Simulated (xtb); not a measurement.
C4F5 (SMILES F[C]=C(F)C(F)=C(F)F), doublet, at a GFN2-xTB geometry.

xtb was given this input:
```
$ xtb mol.xyz --gfn 2 --uhf 1 --etemp 10000 --json

# file mol.xyz
9

F      2.56485283     0.59806167    -1.46075901
C      1.42083046     0.47569816    -0.85575479
C      0.81968034    -0.51578234    -0.23893722
F      1.39889688    -1.74446868    -0.12917273
C     -0.49709445    -0.43161779     0.38488786
F     -0.94140706    -1.55040162     0.96521170
C     -1.26190316     0.66484979     0.40949713
F     -2.45053496     0.75871527     0.96684631
F     -0.89281649     1.80932814    -0.14192158
```

Q: What does this run give for the dipole moment, partial charges in atom order, total energy (a free energy at this electronic temperature)?

A: 
```
Property                                                                                                                                   Result
-----------------------------------------------------------  ------------------------------------------------------------------------------------
dipole moment                                                                                                                              0.55 D
partial charges in atom order                                F1 -0.07, C2 0.05, C3 0.15, F4 -0.15, C5 0.13, F6 -0.13, C7 0.29, F8 -0.12, F9 -0.14
total energy (a free energy at this electronic temperature)                                                                         -32.102741 Ha
```
